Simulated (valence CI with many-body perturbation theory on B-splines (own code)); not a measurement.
**E1 transitions of Cn X**

Method: relativistic CI+MBPT: three valence electrons over a frozen Dirac-Fock core [Rn] 5f14, radial functions for each j: 9 s, 9 p, 10 d, 8 f, 5 g, 3 h, 1 i, with the one-electron correlation potential Σ1 (screened to all orders), the two-electron term Σ2, the three-electron term Σ3, Breit, model QED; selected single and double excitations, second order for the rest, scaled by the run's own slope (own B-spline code, finite nucleus).

No measured levels were compared; by estimate terms of the open shell hold to 2 to 4 % of their energy, and close levels can change places. Core correlation moves these levels by up to 14000 cm⁻¹, and in measured spectra 5 to 20 % of such shifts remained as error; rates that hang on mixing are uncertain with them. The list stops below the first excitations out of the core. The start configuration was taken from a lighter ion of the sequence.

Lines 151 to 200 of 201 in falling wavelength, among levels below 313580 cm⁻¹, chosen from the strongest by gf and those to the six lowest levels. Wavelengths and rates use the calculated energies, so an error of 2000 cm⁻¹ moves a line at 460.3 Å by 0.92 % and its rate by three times that or more. Electric multipoles are in the length gauge, E1 and E2 with the static RPA response of the core. Weak lines are less certain than strong ones. Lines between different terms over intervals too small for the method are left out, as are lines whose strength nearly cancels. The highest levels of a list are the least certain.

Levels are named by their leading jj configuration (3d3/2^4 stands for four electrons in 3d with j = 3/2), which in mixed levels can hold well under half, so a name can repeat and another be missing. Letters in brackets count levels of one name in rising energy.

```csv
λ vac (Å),Upper,Lower,A (s⁻¹),S (a.u.) with core polarisation,S without
460.3,(6d3/2 6d5/2 7p1/2) J=5/2 [a],(6d3/2 6d5/2^2) J=7/2 [a],7.09e+06,2.05e-03,2.99e-03
459.6,(6d3/2 6d5/2 7p1/2) J=1/2,(6d3/2 6d5/2^2) J=1/2,6.81e+07,6.53e-03,8.81e-03
456.3,(6d3/2^2 7p1/2) J=3/2,(6d3/2^2 6d5/2) J=3/2,5.13e+07,9.62e-03,1.27e-02
455.8,(6d3/2 6d5/2 7p1/2) J=7/2 [b],(6d3/2 6d5/2^2) J=5/2 [a],3.93e+07,1.47e-02,1.93e-02
454.2,(6d3/2 6d5/2 7p1/2) J=3/2 [b],(6d3/2 6d5/2^2) J=5/2 [a],3.94e+08,7.28e-02,1.05e-01
451.6,(6d3/2 6d5/2 7p1/2) J=5/2 [b],(6d3/2 6d5/2^2) J=3/2 [a],7.13e+07,1.94e-02,2.81e-02
445.5,(6d3/2 6d5/2 7p1/2) J=9/2,(6d3/2 6d5/2^2) J=9/2,3.39e+06,1.48e-03,1.71e-03
444.5,(6d3/2^2 7p1/2) J=3/2,(6d3/2^2 6d5/2) J=5/2 [a],4.15e+05,7.19e-05,8.94e-05
444.5,(6d3/2 6d5/2 7p1/2) J=3/2 [b],(6d3/2 6d5/2^2) J=1/2,6.96e+07,1.21e-02,1.74e-02
442.4,(6d3/2 6d5/2 7p1/2) J=3/2 [b],(6d3/2 6d5/2^2) J=3/2 [a],2.13e+07,3.64e-03,5.76e-03
440.9,(6d3/2 6d5/2 7p1/2) J=7/2 [a],(6d3/2^2 6d5/2) J=5/2 [b],6.89e+06,2.33e-03,4.02e-03
439.0,(6d3/2 6d5/2 7p1/2) J=5/2 [a],(6d3/2^2 6d5/2) J=5/2 [b],1.71e+08,4.27e-02,5.84e-02
437.5,(6d3/2 6d5/2 7p1/2) J=9/2,(6d3/2 6d5/2^2) J=7/2 [a],1.29e+07,5.35e-03,8.37e-03
436.5,(6d3/2^2 7p1/2) J=1/2,(6d3/2^2 6d5/2) J=1/2,1.10e+08,9.00e-03,1.21e-02
435.8,(6d3/2 6d5/2 7p1/2) J=5/2 [b],(6d3/2 6d5/2^2) J=7/2 [a],2.09e+08,5.12e-02,7.32e-02
428.7,(6d3/2 6d5/2 7p1/2) J=7/2 [b],(6d3/2 6d5/2^2) J=7/2 [a],1.41e+07,4.38e-03,6.44e-03
428.1,(6d3/2^2 7p1/2) J=1/2,(6d3/2^2 6d5/2) J=3/2,1.41e+08,1.09e-02,1.63e-02
425.9,(6d3/2 6d5/2 7p1/2) J=3/2 [a],(6d3/2^2 6d5/2) J=5/2 [b],8.20e+06,1.25e-03,1.26e-03
416.7,(6d3/2 6d5/2 7p1/2) J=5/2 [b],(6d3/2^2 6d5/2) J=5/2 [b],1.34e+09,2.88e-01,3.98e-01
410.3,(6d3/2 6d5/2 7p1/2) J=7/2 [b],(6d3/2^2 6d5/2) J=5/2 [b],3.70e+09,1.01e+00,1.38e+00
408.9,(6d3/2 6d5/2 7p1/2) J=3/2 [b],(6d3/2^2 6d5/2) J=5/2 [b],4.82e+09,6.50e-01,8.96e-01
406.2,(6d3/2^2 7p1/2) J=5/2,(6d3/2^3) J=3/2,2.55e+09,5.07e-01,7.11e-01
405.8,(6d3/2 6d5/2 7p1/2) J=7/2 [a],(6d3/2^2 6d5/2) J=9/2,3.00e+09,7.92e-01,1.13e+00
403.7,(6d3/2 6d5/2 7p1/2) J=7/2 [a],(6d3/2^2 6d5/2) J=7/2,1.81e+09,4.70e-01,6.64e-01
402.2,(6d3/2 6d5/2 7p1/2) J=5/2 [a],(6d3/2^2 6d5/2) J=7/2,7.82e+07,1.51e-02,2.19e-02
396.3,(6d3/2 6d5/2 7p1/2) J=5/2 [a],(6d3/2^2 6d5/2) J=3/2,4.56e+09,8.40e-01,1.18e+00
392.4,(6d3/2 6d5/2 7p1/2) J=3/2 [a],(6d3/2^2 6d5/2) J=1/2,5.34e+09,6.37e-01,9.02e-01
389.9,(6d3/2^2 7p1/2) J=3/2,(6d3/2^3) J=3/2,1.47e+10,1.72e+00,2.38e+00
388.9,(6d3/2 6d5/2 7p1/2) J=7/2 [a],(6d3/2^2 6d5/2) J=5/2 [a],2.22e+09,5.16e-01,7.19e-01
388.9,(6d3/2 6d5/2 7p1/2) J=1/2,(6d3/2^2 6d5/2) J=1/2,2.51e+09,1.46e-01,2.10e-01
387.4,(6d3/2 6d5/2 7p1/2) J=5/2 [a],(6d3/2^2 6d5/2) J=5/2 [a],5.92e+09,1.02e+00,1.42e+00
386.6,(6d3/2 6d5/2 7p1/2) J=9/2,(6d3/2^2 6d5/2) J=9/2,7.70e+09,2.20e+00,3.11e+00
385.6,(6d3/2 6d5/2 7p1/2) J=3/2 [a],(6d3/2^2 6d5/2) J=3/2,7.49e+08,8.48e-02,1.15e-01
384.6,(6d3/2 6d5/2 7p1/2) J=9/2,(6d3/2^2 6d5/2) J=7/2,1.16e+09,3.26e-01,4.48e-01
383.4,(6d3/2 6d5/2 7p1/2) J=5/2 [b],(6d3/2^2 6d5/2) J=7/2,9.85e+09,1.64e+00,2.32e+00
382.2,(6d3/2 6d5/2 7p1/2) J=1/2,(6d3/2^2 6d5/2) J=3/2,8.63e+09,4.76e-01,6.74e-01
379.8,(6d3/2 6d5/2 7p1/2) J=7/2 [b],(6d3/2^2 6d5/2) J=9/2,7.66e+09,1.66e+00,2.31e+00
378.1,(6d3/2 6d5/2 7p1/2) J=5/2 [b],(6d3/2^2 6d5/2) J=3/2,7.33e+07,1.17e-02,1.96e-02
378.0,(6d3/2 6d5/2 7p1/2) J=3/2 [b],(6d3/2^2 6d5/2) J=1/2,1.22e+09,1.30e-01,1.73e-01
377.9,(6d3/2 6d5/2 7p1/2) J=7/2 [b],(6d3/2^2 6d5/2) J=7/2,5.51e+09,1.17e+00,1.65e+00
377.2,(6d3/2 6d5/2 7p1/2) J=3/2 [a],(6d3/2^2 6d5/2) J=5/2 [a],4.16e+09,4.41e-01,6.20e-01
371.7,(6d3/2 6d5/2 7p1/2) J=3/2 [b],(6d3/2^2 6d5/2) J=3/2,5.07e+09,5.14e-01,7.10e-01
370.0,(6d3/2 6d5/2 7p1/2) J=5/2 [b],(6d3/2^2 6d5/2) J=5/2 [a],4.17e+09,6.25e-01,8.64e-01
369.1,(6d3/2^2 7p1/2) J=1/2,(6d3/2^3) J=3/2,1.21e+10,6.02e-01,8.54e-01
364.9,(6d3/2 6d5/2 7p1/2) J=7/2 [b],(6d3/2^2 6d5/2) J=5/2 [a],9.53e+07,1.83e-02,2.66e-02
363.8,(6d3/2 6d5/2 7p1/2) J=3/2 [b],(6d3/2^2 6d5/2) J=5/2 [a],3.76e+09,3.57e-01,5.06e-01
345.3,(6d3/2 6d5/2 7p1/2) J=5/2 [a],(6d3/2^3) J=3/2,6.19e+07,7.54e-03,1.01e-02
337.1,(6d3/2 6d5/2 7p1/2) J=3/2 [a],(6d3/2^3) J=3/2,1.30e+08,9.82e-03,1.35e-02
334.5,(6d3/2 6d5/2 7p1/2) J=1/2,(6d3/2^3) J=3/2,2.72e+08,1.01e-02,1.40e-02
331.3,(6d3/2 6d5/2 7p1/2) J=5/2 [b],(6d3/2^3) J=3/2,5.24e+08,5.64e-02,8.69e-02
```

Run time: the run behind this took 2.6 min (wall time) on one thread of Intel Xeon at 2.3 GHz. The host was shared with other jobs.
